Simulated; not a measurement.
Task: Charge is removed step by step from the 5s1/2 level of the osmium ion Os3+, starting from [Xe] 4f14 5d5. Calculated with a radial shooting solver on a logarithmic mesh with Libxc functionals: Dirac Kohn-Sham, PBEsol, spin-unpolarised, spherical densities, point nucleus; open shells are shared between the two j in proportion to 2j + 1. At the starting occupation the eigenvalue is -122.03 eV. Estimate the energy to remove one whole electron from this level, the eigenvalue at the end, and how far E(n) bends from a straight line.

Result: Delta-SCF 130.90 eV; final eigenvalue -139.96 eV; the deviation from the straight line is -2.242 eV at 0.5 electron removed, the largest on the grid computed. Slater's transition state (half an electron removed) gives 130.85 eV. Integrating minus the eigenvalue over the occupation (Janak's theorem) gives 130.90 eV. The mean slope of the eigenvalue, de/dn, is 17.9 eV per electron.

Time and hardware: 9 timed runs behind this took 0.17 s of wall time each, on one thread of Arm Neoverse V2. The hosts were shared with other jobs, which can slow a run.
